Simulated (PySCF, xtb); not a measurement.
C₂H₇ClOSi, SMILES OCC[SiH2]Cl. One conformer was computed; it need not be the lowest.

Harmonic wavenumbers (cm⁻¹) from GFN2-xTB run with xtb 6.7.1 at its own minimum, in rising order: 29, 94, 140, 208, 381, 451, 457, 518, 590, 703, 718, 768, 788, 954, 986, 1086, 1104, 1191, 1281, 1313, 1349, 1471, 1492, 2273, 2294, 2875, 2953, 2987, 2992, 3545.

Task: What does B3LYP-D3(BJ)/def2-SVP (PySCF) give at its own minimum? (The exact figures need the calculation; the answer reports its results.)

Result: 77, 105, 165, 209, 379, 455, 506, 560, 685, 722, 805, 884, 942, 957, 971, 1090, 1112, 1195, 1285, 1368, 1403, 1429, 1492, 2247, 2255, 2997, 3031, 3081, 3094, 3803. Paired by order, the mean absolute difference is 52 cm⁻¹ and the zero-point energies are 54.3 and 56.2 kcal/mol.
